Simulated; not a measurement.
Consider the formal exchange of groups at a C–N bond: `CNBCBr` + `CC(N)CN` → `CCC(N)CN` + `NBCBr`.

Gas-phase electronic energies from the program, PBE0-D4/def2-TZVP geometries. CCSD(T)/CBS is the MP2 limit (def2-TZVPP, def2-QZVPP) plus CCSD(T) − MP2 in def2-TZVPP, frozen cores. DFT in def2-TZVPP. For Br outer-core shells are correlated without core-valence functions, which leaves a few kJ/mol of doubt a bond. Scalar relativity is left out up to krypton. Each species was taken in one conformer, which may not be the lowest.

| level | ΔE (eV) |
| --- | --- |
| PBE-D4 | -0.38 |
| PBE0-D4 | -0.39 |
| ωB97X-V | -0.39 |
| B2PLYP | -0.37 |
| r2SCAN | -0.40 |
| HF/def2-QZVPP | -0.36 |
| MP2/def2-QZVPP | -0.41 |
| CCSD/CBS(def2) | -0.40 |

Question: What does CCSD(T)/CBS give? (An estimate is asked.)

Answer: the program gave: -0.40 eV. The listed levels differ from it by 0.02, 0.01, 0.01, 0.03, 0.00, 0.04, -0.01, 0.00 eV.

Largest T1 diagnostic among the species: 0.010.

CCSD(T)/CBS has its own doubt, a few kJ/mol and more with outer-core shells, so smaller differences from it don't rank the levels.

Wall times of runs on species here: CCSD(T)/def2-TZVPP single point (4 runs), 17 s to 7.2 min each. They ran on 2 to 4 threads of various AMD EPYC, Arm Neoverse and Intel Xeon processors, plus one NVIDIA H100 GPU for one of the runs. Shared hosts and GPUs; development build.
